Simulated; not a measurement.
`N[SiH2]/C=C/[SiH3]` + `BC[SiH](N)Cl` → `N[SiH2]C[SiH](N)Cl` + `B/C=C/[SiH3]`  (redistribution)

Isolated molecules relaxed with PBE0-D4/def2-TZVP; ΔE leaves out vibrations. CBS: MP2 limit from def2 TZ/QZ plus the TZ coupled-cluster correction, frozen cores. Double bonds are as drawn, so ΔE can hold a change between cis and trans. Each species was taken in one conformer, which may not be the lowest.

```json
{"level": "HF/def2-TZVPP", "ΔE (kcal/mol)": "-3.1"}
{"level": "CCSD(T)/def2-TZVPP", "ΔE (kcal/mol)": "-4.6"}
```

Task: What does CCSD(T)/CBS give? (An estimate is asked.)

Result: the program gave: -4.6 kcal/mol. The listed levels differ from it by 1.5, 0.0 kcal/mol.

Largest T1 diagnostic among the species: 0.012.

In def2-TZVPP, CCSD(T) changes the Hartree–Fock value by −1.6 kcal/mol (the triples alone add −0.4 kcal/mol) and MP2 changes it by −1.7 kcal/mol. The D4 term adds −1.8 kcal/mol with B3LYP and −1.0 kcal/mol with PBE0; it sums over pairs of atoms, weighted by their polarisabilities, and B3LYP, whose exchange is more repulsive, gets the larger term.

CCSD(T)/CBS has its own doubt, a few kJ/mol and more with outer-core shells, so smaller differences from it don't rank the levels.

B3LYP here is the variant with VWN-RPA as its local correlation; programs differ in this.

Wall times of runs on species here: CCSD(T)/def2-TZVPP single point (4 runs), 13 s to 14 min each. They ran on 2 to 4 threads of various AMD EPYC and Arm Neoverse processors, plus one NVIDIA H100 GPU for one of the runs. Shared hosts and GPUs; development build.
